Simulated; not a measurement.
Species: the uranium ion U2+. Configuration: [Rn] 5f4. Calculated with a radial shooting solver on a logarithmic mesh with Libxc functionals: non-relativistic Kohn-Sham, SCAN, spin-polarised, spherical densities, point nucleus; open shells are filled with parallel spins first (spin-orbit coupling, left out, can overturn this in heavy ions); meta-GGA in the generalised Kohn-Sham scheme; relativity is left out, which matters for an element this heavy.

Radial electron density D(r) = 4 pi r^2 rho(r):

r (bohr)  D(r) (e/bohr)   spin D(r)
0.001613          13.66   0.0000233
0.001878          17.63   0.0000300
0.002186          22.58   0.0000382
0.002545          28.65   0.0000481
0.002962          35.96   0.0000597
0.003476          45.07   0.0000736
0.004047          55.03   0.0000879
0.004711          66.07    0.000102
0.005485          77.79    0.000114
0.006436          90.20    0.000122
0.007493          101.1    0.000121
0.008723          110.3    0.000105
0.01016           116.6   0.0000700
0.01182           119.4  0.00000871
0.01387           118.5  -0.0000903
0.01615           115.3   -0.000222
0.0188            111.8   -0.000394
0.02189           110.9   -0.000613
0.02569           115.9   -0.000915
0.0299            127.3    -0.00131
0.03481           143.6    -0.00186
0.04053           160.0    -0.00259
0.04718           170.1    -0.00326
0.05537           169.4    -0.00294
0.06446           159.6    0.000878
0.07504           148.8      0.0132
0.08735           146.1      0.0424
0.1025            154.7       0.104
0.1193            165.0       0.207
0.1389            163.1       0.357
0.1617            144.0       0.540
0.1883            119.4       0.716
0.221             107.8       0.823
0.2572            114.8       0.774
0.2995            123.2       0.559
0.3486            113.8       0.244
0.4091            83.99    -0.00202
0.4763            55.18      0.0747
0.5544            40.53       0.566
0.6455            38.14        1.44
0.7514            37.14        2.44
0.8818            30.52        3.22
1.027             21.52        3.47
1.195             14.71        3.28
1.391             11.08        2.70
1.633             8.925        1.89
1.901             6.890        1.16
2.213             4.569       0.606
2.576             2.503       0.274
2.999             1.103       0.111
3.519            0.3584      0.0373
4.097           0.09443      0.0119
4.769           0.01886     0.00329
5.552          0.002812    0.000734
6.516         0.0002748    0.000112

D(r) has 5 maxima, at r = 0.0123, 0.0507, 0.127, 0.304, 0.672 bohr, and minima at 0.0210, 0.0839, 0.223, 0.640 bohr, inside which lie 1.92, 11.42, 30.97, 63.32 electrons.

Run time: the run behind this took 0.29 s of wall time on one thread (processor not recorded).
